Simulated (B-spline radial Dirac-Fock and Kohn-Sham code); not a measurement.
## X-ray scattering factor of U¹⁹⁺

System: the U¹⁹⁺ ion, configuration [Xe] 4f14 5d5.

The run's input, task.json:

```json
{"items": [{
  "Z": 92,
  "q": 19,
  "cfg": [[1, 0, 2], [2, 0, 2], [2, 1, 6], [3, 0, 2], [3, 1, 6], [3, 2, 10], [4, 0, 2], [4, 1, 6], [4, 2, 10], [4, 3, 14], [5, 0, 2], [5, 1, 6], [5, 2, 5]],
  "A": 238,
  "rrms": 5.8571,
  "do": ["scatter"],
  "s": [0.0, 0.09, 0.11, 0.14, 0.17, 0.2, 0.24, 0.29, 0.35, 0.43, 0.52, 0.62, 0.75, 0.91, 1.1, 1.33, 1.61, 1.95, 2.35, 2.85, 3.44, 4.16, 5.03],
  "pz": [0, 0.1, 0.2, 0.3, 0.4, 0.5, 0.6, 0.8, 1.0, 1.2, 1.4, 1.6, 1.8, 2.0, 2.5, 3.0, 4.0, 5.0, 7.0, 10.0, 15.0, 20.0, 30.0, 40.0, 60.0, 100.0],
  "hv_scatter": [1000, 2000, 5000, 30000, 50000, 100000, 500000, 1000000]
}]}
```

Launch: `python xray_run.py task.json out`

The computed values come from a B-spline atomic structure program: Dirac-Fock orbitals of the configuration average with a finite nucleus. f₀ is the Fourier transform of the spherical electron density, S the Waller-Hartree incoherent function, and s = sin θ/λ. The electron scattering factor follows from the Mott-Bethe formula f_e = 0.023934 Å⁻¹·(Z − f₀)/s².

```tsv
s (Å⁻¹)	f₀	S	f_e (Å)
0	73.000	0.000	–
0.09	72.240	0.636	58.386
0.11	71.871	0.940	39.815
0.14	71.190	1.494	25.412
0.17	70.364	2.151	17.918
0.2	69.405	2.898	13.520
0.24	67.941	4.003	9.997
0.29	65.860	5.508	7.439
0.35	63.087	7.414	5.649
0.43	59.113	9.996	4.257
0.52	54.553	12.843	3.315
0.62	49.693	15.884	2.634
0.75	44.034	19.632	2.041
0.91	38.241	23.850	1.554
1.1	32.754	28.147	1.172
1.33	27.467	32.430	0.873
1.61	22.444	36.846	0.642
1.95	18.164	41.559	0.465
2.35	15.132	46.402	0.333
2.85	12.854	51.340	0.233
3.44	10.683	55.575	0.164
4.16	8.313	59.123	0.116
5.03	6.313	62.134	0.081
```

f₀ starts at the number of electrons, 73, and has fallen to half at s ≈ 0.97 Å⁻¹. The sum of ⟨r²⟩ over the electrons is 12.87 bohr². For an ion f_e diverges as s goes to zero, because of the net charge.
